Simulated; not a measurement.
Caution: the test for a lower spin-unrestricted solution did not finish.  The multiplicity was assumed; other spin states weren't computed. def2 core potentials replace the inner electrons of I, W. The geometry has Oh symmetry (within 0.05 Å) and had no frequency check at the DFT level, so a distortion to lower symmetry isn't ruled out.

Cartesian coordinates (Å):
```xyz
20

W      1.9141    -0.0033    -0.0001
W      0.0033     1.9141     0.0000
W      0.0001     0.0000     1.9141
W     -1.9141     0.0034     0.0001
W     -0.0033    -1.9141     0.0000
W     -0.0001    -0.0001    -1.9141
I      2.0205     2.0134     2.0168
I      2.0203     2.0134    -2.0170
I      2.0136    -2.0204     2.0168
I      2.0133    -2.0204    -2.0170
I     -2.0133     2.0204     2.0170
I     -2.0135     2.0204    -2.0169
I     -2.0203    -2.0134     2.0170
I     -2.0205    -2.0134    -2.0168
I      4.7797    -0.0085    -0.0002
I      0.0084     4.7797    -0.0001
I      0.0001     0.0003     4.7797
I     -4.7797     0.0080     0.0003
I     -0.0082    -4.7798     0.0000
I     -0.0004     0.0002    -4.7797
```
Charge -2, spin multiplicity 1.

Estimate the total energy and HOMO that PBE0-D3(BJ)/def2-SVPD // PBE-D3(BJ)/def2-SVP returns for this input.


```json
{
 "total_energy": "-4571.9020 Ha",
 "HOMO": "-1.29 eV"
}
```
